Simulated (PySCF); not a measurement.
Here is a job for PySCF.
```python
from pyscf import gto, scf, dft

mol = gto.M(
    atom='''
Ge   -1.113760    0.389461    0.143104
Se    1.102087   -0.394872   -0.057121
H    -1.295938    1.580937   -0.759325
H    -2.035638   -0.720691   -0.327524
H    -1.314581    0.692377    1.540193
H     1.716569    0.805455    0.349424
''',
    basis='6-31g',
    charge=0,
    spin=0,
    verbose=4,
)

mf = dft.RKS(mol)
mf.xc = 'pbe'
mf.kernel()
g = mf.nuc_grad_method()
grad = g.kernel()
```

Task: What does this run give for the total energy, HOMO-LUMO gap, HOMO energy, Mulliken (on the basis functions themselves) charges in atom order, dipole moment, nuclear repulsion energy?

Result: 
```json
{
  "total_energy": "-4479.519770 Ha",
  "HOMO-LUMO gap": "4.49 eV",
  "HOMO energy": "-5.59 eV",
  "Mulliken (on the basis functions themselves) charges in atom order": "Ge1 0.12, Se2 -0.12, H3 -0.01, H4 0.00, H5 0.00, H6 0.01",
  "dipole_moment": "1.98 D",
  "nuclear_repulsion_energy": "315.1098 Eh"
}
```

Task: Roughly what does it cost on one core?

Result: about 17 core-seconds (a rough figure).
